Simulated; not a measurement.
`C=C[CH2][GeH2][F]` + `NBF` → `F[BH][GeH2][F]` + `C=CCN`  (formal exchange of groups at a Ge–C bond)

Computed with an electronic-structure code on PBE0-D4/def2-TZVP structures; ΔE is electronic, products minus reactants. CBS: MP2 limit from def2 TZ/QZ plus the TZ coupled-cluster correction, frozen cores. This one scheme is used for every species. For Ge outer-core shells are correlated without core-valence functions, which leaves a few kJ/mol of doubt a bond. Scalar relativity is left out up to krypton. Each species was taken in one conformer, which may not be the lowest.

```csv
species,CCSD/CBS(def2) energy (Eh)
`C=C[CH2][GeH2][F]`,-2294.24907
`NBF`,-181.17890
`F[BH][GeH2][F]`,-2302.32966
`C=CCN`,-173.00867
```

Problem. Work out ΔE.

Solution. ΔE = (-2302.32966) + (-173.00867) − (-2294.24907) − (-181.17890) = 0.08964 Eh = +235.3 kJ/mol. CCSD(T)/CBS gives +236.1 kJ/mol.

Problem. What do rigid-rotor, harmonic-oscillator terms from PBE0-D4/def2-TZVP frequencies (298.15 K, 1 bar) make of the CCSD(T)/CBS value? (An estimate is asked.)

Solution. Computed: ΔZPE = -0.9 kJ/mol, ΔH = +236.1 kJ/mol, ΔS = 12 J/(mol·K), ΔG = +232.6 kJ/mol.

Largest T1 diagnostic among the species: 0.013.

Leaving LDA and LC-ωPBE aside and taking each functional with its dispersion term where it has one, the values, not all of them listed here, spread over 17.1 kJ/mol, from revPBE-D4 to r2SCAN0-D4. LDA lies +12.3 kJ/mol from PBE without D4. From PBE to PBE0 (25 % exact exchange), in def2-TZVPP and without D4, ΔE moves by +4.8 kJ/mol.

Wall-clock times of runs on species here (6 to 12 atoms): revPBE-D4/def2-TZVPP single point (4 runs), 0.35 to 2.5 s each; PBE0-D4/def2-TZVPP single point (4 runs), 0.45 to 4 s each; PBE0-D4/def2-TZVP relaxation (4 runs), 3 to 35 s each; PBE0-D4/def2-TZVP vibrational analysis (4 runs), 11 s to 3.7 min each. They ran on 2 to 4 threads of Arm Neoverse V1 (where recorded). Some hosts were shared, so the times are rough. The program was a development build.
